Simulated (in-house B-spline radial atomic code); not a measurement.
Ionisation energies with and without relativity, with size and susceptibility from the Dirac run. Dirac energy differences include first-order Breit, QED and recoil terms. NIST's values go from ground level to ground level; the uncertainty of those that are theory runs from under 0.1 % in few-electron ions to several per cent in heavy many-electron ones. Computed with an all-electron radial atomic-structure program (B-spline basis): non-relativistic Hartree-Fock and Dirac-Hartree-Fock, averages of the configuration (point nuclei without relativity, finite nuclei with it).

For ions that NIST doesn't list, the configuration is carried over from the isoelectronic series.

```tsv
ion	configuration	configuration after	ionisation non-relativistic (eV)	ionisation Dirac Breit and QED (eV)	tabulated value (eV)	tabulated kind	radius at density 0.001 (bohr)	diamagnetic susceptibility (10⁻⁶ cm³/mol)
Ne3+	[He] 2s2 2p3	[He] 2s2 2p2	93.30	93.29	97.19	semi-empirical	2.155	-2.8975
P3+	[Ne] 3s2	[Ne] 3s1	49.69	49.80	51.44387	measured	3.102	-7.053
S3+	[Ne] 3s2 3p1	[Ne] 3s2	46.47	46.46	47.222	semi-empirical	3.116	-8.3932
Ti3+	[Ar] 3d1	[Ne] 3s2 3p6	42.41	42.21	43.26717	measured	2.759	-10.24
Xe3+	[Kr] 4d10 5s2 5p3	[Kr] 4d10 5s2 5p2	41.17	41.46	42.2	measured	3.665	-29.072
Gd3+	[Xe] 4f7	[Xe] 4f6	44.45	39.68	44.44	semi-empirical	3.241	-27.799
Ho3+	[Xe] 4f10	[Xe] 4f9	46.33	40.96	42.52	semi-empirical	3.147	-26.537
Np3+	[Rn] 5f4	[Rn] 5f3	38.38	31.13	33.8	semi-empirical	3.561	-40.918
Db3+	[Rn] 5f14 6d2	[Rn] 5f14 6d1	33.40	31.46	33	tabulated theory	3.605	-39.769
Bh3+	[Rn] 5f14 6d4	[Rn] 5f14 6d3	37.08	34.98	37.3	semi-empirical	3.653	-41.555
Hs3+	[Rn] 5f14 6d4 7s1	[Rn] 5f14 6d4	-	36.05	37.7	semi-empirical	3.798	-43.816
Mc3+	[Rn] 5f14 6d10 7s2	[Rn] 5f14 6d10 7s1	34.12	46.52	-	-	3.513	-45.063
```

Cost: 47 timed runs behind this took 0.02 to 2.4 s of wall time each (median 0.71 s), on one thread (processor not recorded).
